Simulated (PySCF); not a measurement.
**A parent and its derivatives**

The calculation used TDDFT PBE0/def2-SVPD, vertical, gas phase, core orbitals frozen in the response in PySCF. Geometries: PBE0-D3(BJ)/def2-SVP; one conformer of each isolated species. Triplets are in the Tamm–Dancoff approximation. Atoms past krypton carry core potentials; spin–orbit coupling is left out.

Parent: `[NH3]->[Cu][Cl]` (Cu(NH3)Cl), with lowest singlet excitation energy 4.39 eV, lowest triplet energy 3.96 eV, HOMO energy -6.65 eV, mean static polarisability 48.5 au, HOMO–LUMO gap 5.60 eV. Its spectrum: 283 nm (f 0.008 summed over 2 states); 264 nm (f 0.013); 244 nm (f 0.000 summed over 2 states); 212 nm (f 0.000 summed over 3 states); 208 nm (f 0.055 summed over 2 states).

Shifts from the parent:

| change | SMILES | Δ S1 (eV) | Δ T1 (eV) | Δ HOMO (eV) | Δ α (au) | Δ gap (eV) |
| --- | --- | --- | --- | --- | --- | --- |
| anion: Cl to SMe | C[S][Cu]<-[NH3] | -1.23 | -0.91 | +1.65 | +25.7 | -1.51 |
| anion: Cl to Me | [CH3][Cu]<-[NH3] | -0.47 | -0.59 | +1.31 | +8.0 | -0.83 |
| anion: Cl to vinyl | C=[CH][Cu]<-[NH3] | -0.43 | -0.49 | +1.13 | +18.2 | -0.77 |
| anion: Cl to OH | [NH3]->[Cu][OH] | -0.68 | -0.60 | +0.89 | -6.6 | -0.63 |
| anion: Cl to I | [NH3]->[Cu][I] | -0.40 | -0.09 | +0.61 | +24.9 | -0.65 |
| anion: Cl to NCS | [NH3]->[Cu][N]=C=S | -0.73 | -0.35 | +0.94 | +30.4 | -1.22 |

Predict the same shifts for this change: anion: Cl to NH2 (`[NH2][Cu]<-[NH3]`).

Δ lowest singlet excitation energy -1.01 eV, Δ lowest triplet energy -0.93 eV, Δ HOMO energy +1.67 eV, Δ mean static polarisability +1.4 au, Δ HOMO–LUMO gap -1.27 eV. Spectrum: 367 nm (f 0.033); 293 nm (f 0.015); 275 nm (f 0.037); 261 nm (f 0.000); 258 nm (f 0.027). S1 falls most with anion: Cl to SMe (-1.23 eV); all changes lower it. S1 is simply the lowest singlet of each species and needn't be the same kind of state throughout. Over these 7 changes the shifts of S1 and of the HOMO–LUMO gap correlate with r = 0.88.

Lowest levels of each derivative:
- `C[S][Cu]<-[NH3]`: 3.15 eV (f 0.006); 4.04 eV (f 0.000); 4.08 eV (f 0.054)
- `[NH2][Cu]<-[NH3]`: 3.37 eV (f 0.033); 4.22 eV (f 0.015); 4.51 eV (f 0.037)
- `[CH3][Cu]<-[NH3]`: 3.91 eV (f 0.080); 4.72 eV (f 0.004 summed over 2 states); 4.80 eV (f 0.000 summed over 2 states)
- `C=[CH][Cu]<-[NH3]`: 3.96 eV (f 0.081); 4.28 eV (f 0.002); 4.78 eV (f 0.092)
- `[NH3]->[Cu][OH]`: 3.71 eV (f 0.005); 4.12 eV (f 0.021); 4.59 eV (f 0.000)
- `[NH3]->[Cu][I]`: 3.99 eV (f 0.018 summed over 2 states); 4.71 eV (f 0.032); 5.06 eV (f 0.000 summed over 2 states)
- `[NH3]->[Cu][N]=C=S`: 3.66 eV (f 0.002 summed over 2 states); 4.58 eV (f 0.000); 4.62 eV (f 0.000 summed over 2 states)

Cost: 8 timed runs behind this (TDDFT PBE0/def2-SVPD; inputs of 6 to 10 atoms) took 8.4 to 59 s of wall time each (median 23 s), on one thread of Arm Neoverse N1 or Intel Xeon at 2.5 GHz (where recorded). Some hosts were shared with other jobs.
